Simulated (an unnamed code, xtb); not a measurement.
One start, two levels: GeCl2(OH)2, start shape: square planar, trans Cl/O, Cl/O.

```xyz
7

Ge    -0.2712     0.2457    -0.1119
Cl    -0.3872     1.8616    -1.5951
Cl    -2.3570     0.6241     0.4634
O     -0.1741    -1.1082     1.1308
H     -0.4241    -1.9857     0.8016
O      1.4763    -0.0714    -0.5939
H      2.1373     0.4339    -0.0951
```
Charge 0, spin multiplicity 1.

With GFN2-xTB (xtb 6.7.1) the first stationary point (minimum) lies 1.96 eV below the start; the intended bonds are there, in a shape that is tetrahedral; point group C2.

Q: What does PBE0/def2-TZVP, restricted as run in the unnamed code give from the same start?

A: The same connectivity: the first stationary point (minimum) lies 2.80 eV below the start; the intended bonds are there, in a shape that is tetrahedral; point group C2.
Distances (Å): Ge1–Cl2 2.134, Ge1–Cl3 2.134, Ge1–O4 1.742, Ge1–O6 1.742, O4–H5 0.961, O6–H7 0.961; angles (°): Cl2–Ge1–Cl3 107.6, Cl2–Ge1–O4 109.7, Cl2–Ge1–O6 112.3, Cl3–Ge1–O4 112.3, Cl3–Ge1–O6 109.7, O4–Ge1–O6 105.4, Ge1–O4–H5 112.7, Ge1–O6–H7 112.7.  Bonds are judged by distance (1.2 times the sum of covalent radii, 1.32 for bridging hydrogen, 1.5 where pieces are held stiffly; atoms across a flat four-ring of two O, N, S or halogen bridges, and doubly bridged s-block atoms, are not joined).
